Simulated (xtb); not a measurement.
F$_{6}$Ga$_{2}$, singlet, at a GFN2-xTB geometry (such geometries of metal compounds can be far from the true shape); GFN2-xTB run with xtb.

Input for xtb:
```
$ xtb mol.xyz --gfn 2 --etemp 3000 --json

# file mol.xyz
8

Ga     1.49344087    -0.01219312     0.00487667
Ga    -1.49344087     0.01219312    -0.00487667
F      0.00997629     1.22366173     0.00435718
F      2.24652535    -0.02381665     1.54492966
F      2.25665567    -0.01294933    -1.53022501
F     -0.00997629    -1.22366173    -0.00435718
F     -2.25665567     0.01294933     1.53022501
F     -2.24652535     0.02381665    -1.54492966
```

Q: What does xtb print? Leave out banner, timings and long lists.

A: 
```
   ID    Z sym.   atoms
    1   31 Ga     1, 2
    2    9 F      3-8

           -------------------------------------------------
          |                Calculation Setup                |
           -------------------------------------------------

molecular fragmentation (1/2 indicates fragments):
11111112
# atoms in fragment 1/2:     7     1
 fragment masses (1/2) :      234.44       19.00
CMA distance (Bohr)    :   5.570
constraining FC (au)   :  0.0500

           -------------------------------------------------
          |                 G F N 2 - x T B                 |
           -------------------------------------------------

          ...................................................
          :                      SETUP                      :
          :.................................................:
          :  # basis functions                  44          :
          :  # atomic orbitals                  42          :
          :  # shells                           18          :
          :  # electrons                        48          :
          :  max. iterations                   250          :
          :  Hamiltonian                  GFN2-xTB          :
          :  restarted?                      false          :
          :  GBSA solvation                  false          :
          :  PC potential                    false          :
          :  electronic temp.         3000.0000000     K    :
          :  accuracy                    1.0000000          :
          :  -> integral cutoff          0.2500000E+02      :
          :  -> integral neglect         0.1000000E-07      :
          :  -> SCF convergence          0.1000000E-05 Eh   :
          :  -> wf. convergence          0.1000000E-03 e    :
          :  Broyden damping             0.4000000          :
          :  net charge                          0          :
          :  unpaired electrons                  0          :
          ...................................................

 iter      E             dE          RMSdq      gap      omega  full diag
   1    -31.0189021 -0.310189E+02  0.194E+01    6.28       0.0  T
   2    -31.1474423 -0.128540E+00  0.144E+01    4.92       1.0  T
   3    -31.1464017  0.104053E-02  0.329E+00    5.53       1.0  T
   4    -31.1522240 -0.582227E-02  0.106E+00    5.14       1.0  T
   5    -31.1525737 -0.349678E-03  0.565E-01    5.25       1.0  T
   6    -31.1526151 -0.414143E-04  0.125E-01    5.20       1.0  T
   7    -31.1526409 -0.257627E-04  0.463E-02    5.23       1.0  T
   8    -31.1526427 -0.180593E-05  0.127E-02    5.22       2.8  T
   9    -31.1526431 -0.410784E-06  0.608E-04    5.22      58.1  T
  10    -31.1526431  0.978261E-09  0.957E-04    5.22      37.0  T

   *** convergence criteria satisfied after 10 iterations ***

         :::::::::::::::::::::::::::::::::::::::::::::::::::::
         ::                     SUMMARY                     ::
         :::::::::::::::::::::::::::::::::::::::::::::::::::::
         :: total energy             -31.132130951569 Eh    ::
         :: gradient norm              0.000086843787 Eh/a0 ::
         :: HOMO-LUMO gap              5.219990886398 eV    ::
         ::.................................................::
         :: SCC energy               -31.152639531414 Eh    ::
         :: -> isotropic ES            0.125743531583 Eh    ::
         :: -> anisotropic ES          0.001804921106 Eh    ::
         :: -> anisotropic XC         -0.004656715769 Eh    ::
         :: -> dispersion             -0.005216383930 Eh    ::
         :: repulsion energy           0.020508579845 Eh    ::
         :: add. restraining           0.000000000000 Eh    ::
         :: total charge               0.000000000000 e     ::
         :::::::::::::::::::::::::::::::::::::::::::::::::::::

           -------------------------------------------------
          |                Property Printout                |
[...]
        21        2.0000           -0.5661888             -15.4068
        22        2.0000           -0.5657219             -15.3941
        23        2.0000           -0.5618843             -15.2897
        24        2.0000           -0.5607420             -15.2586 (HOMO)
        25        0.0002           -0.3689109             -10.0386 (LUMO)
        26        0.0001           -0.3630456              -9.8790
        27                         -0.1293026              -3.5185
        28                         -0.1253172              -3.4101
        29                         -0.0636337              -1.7316
        30                         -0.0636064              -1.7308
        31                          0.0041256               0.1123
        32                          0.0043616               0.1187
        33                          0.0398263               1.0837
        34                          0.0794217               2.1612
        35                          0.2021868               5.5018
       ...                                ...                  ...
        42                          1.4034572              38.1900
      -------------------------------------------------------------
                  HL-Gap            0.1918311 Eh            5.2200 eV
             Fermi-level           -0.4585594 Eh          -12.4780 eV

     #   Z          covCN         q      C6AA      α(0)
     1  31 Ga       3.227     0.427   208.030    32.345
     2  31 Ga       3.227     0.427   208.030    32.345
     3   9 F        1.349    -0.148    10.704     3.866
     4   9 F        0.694    -0.139    10.639     3.851
     5   9 F        0.694    -0.139    10.639     3.851
     6   9 F        1.349    -0.148    10.704     3.866
     7   9 F        0.694    -0.139    10.639     3.851
     8   9 F        0.694    -0.139    10.639     3.851

 Mol. C6AA /au·bohr⁶  :       2181.843661
 Mol. C8AA /au·bohr⁸  :     142477.655662
 Mol. α(0) /au        :         87.826427

Wiberg/Mayer (AO) data.
largest (>0.10) Wiberg bond orders for each atom

 ---------------------------------------------------------------------------
     #   Z sym  total        # sym  WBO       # sym  WBO       # sym  WBO
 ---------------------------------------------------------------------------
     1  31 Ga   3.566 --     4 F    1.198     5 F    1.198     6 F    0.583
                             3 F    0.583
     2  31 Ga   3.566 --     8 F    1.198     7 F    1.198     3 F    0.583
                             6 F    0.583
     3   9 F    1.452 --     2 Ga   0.583     1 Ga   0.583
     4   9 F    1.415 --     1 Ga   1.198     5 F    0.109
     5   9 F    1.415 --     1 Ga   1.198     4 F    0.109
     6   9 F    1.452 --     1 Ga   0.583     2 Ga   0.583
     7   9 F    1.415 --     2 Ga   1.198     8 F    0.109
     8   9 F    1.415 --     2 Ga   1.198     7 F    0.109
 ---------------------------------------------------------------------------

Topologies differ in total number of bonds
Writing topology from bond orders to xtbtopo.mol

molecular dipole:
                 x           y           z       tot (Debye)
 q only:       -0.000      -0.000       0.000
   full:       -0.000      -0.000       0.000       0.000
molecular quadrupole (traceless):
                xx          xy          yy          xz          yz          zz
 q only:       -0.143       0.021       2.408       0.007       0.017      -2.265
  q+dip:       -6.840       0.114       7.149      -0.021       0.027      -0.309
   full:       -2.775       0.097       9.108       0.012       0.055      -6.333

           -------------------------------------------------
          | TOTAL ENERGY              -31.132130951569 Eh   |
          | GRADIENT NORM               0.000086843787 Eh/α |
          | HOMO-LUMO GAP               5.219990886398 eV   |
           -------------------------------------------------

normal termination of xtb
```
